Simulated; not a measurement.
Consider the redistribution: `C[N](C)[Hf]([NH2])([OH])[Cl]` + `C#C[SiH](F)OC` → `C#[C][Hf]([OH])([Cl])[N](C)C` + `CO[SiH](N)F`.

Calculated with an electronic-structure code (gas phase, PBE0-D4/def2-TZVP geometries, no zero-point term in ΔE). CCSD(T)/CBS adds triple-zeta CCSD(T) − MP2 to the extrapolated MP2 energy (def2 sets, frozen cores). Functionals use def2-TZVPP. HSE06 is defined as in plane-wave codes. def2 core potentials past Kr. For Hf outer-core shells are correlated without core-valence functions, which leaves a few kJ/mol of doubt a bond. One conformer a species, not always the lowest.

CCSD(T)/CBS gives -0.08 eV.

(1) Another level gave -0.11 eV. Which?
A. B97M-V/def2-TZVPP
B. PBE-D4/def2-TZVPP
C. HSE06-D4/def2-TZVPP
D. HF/def2-TZVPP

(2) What do rigid-rotor, harmonic-oscillator terms from PBE0-D4/def2-TZVP frequencies (298.15 K, 1 bar) make of the CCSD(T)/CBS value? (Estimate.)

Largest T1 diagnostic among the species: 0.015.

## Answers

(1) A. B97M-V -0.11, HSE06-D4 -0.06, PBE-D4 -0.02, HF/def2-TZVPP -0.16 eV.

(2) The calculation gave: ΔZPE = 0.00 eV, ΔH = -0.07 eV, ΔS = 10 J/(mol·K), ΔG = -0.10 eV. Modes under 50 cm⁻¹ make the entropy rough.

Leaving LDA and LC-ωPBE aside and taking each functional with its dispersion term where it has one, the values, not all of them listed here, spread over 0.09 eV, from B97M-V to BLYP-D4. From BLYP to BHLYP (50 % exact exchange), in def2-TZVPP and without D4, ΔE moves by −0.08 eV. In def2-TZVPP, CCSD(T) changes the Hartree–Fock value by +0.06 eV (the triples alone add −0.00 eV) and MP2 changes it by +0.05 eV.

CCSD(T)/CBS has its own doubt, a few kJ/mol and more with outer-core shells, so smaller differences from it don't rank the levels.

Wall-clock times of runs on species here (11 to 16 atoms): HSE06-D4/def2-TZVPP single point, 1.8 s on 4 threads; PBE0-D4/def2-TZVP vibrational analysis (4 runs), 87 s to 3.7 min each on 2 to 4 threads, plus one NVIDIA H100 GPU for 2 of the runs. They ran on AMD EPYC 7R13 or Arm Neoverse V1 (where recorded). Some hosts and some GPUs were shared with other jobs. The program was a development build.
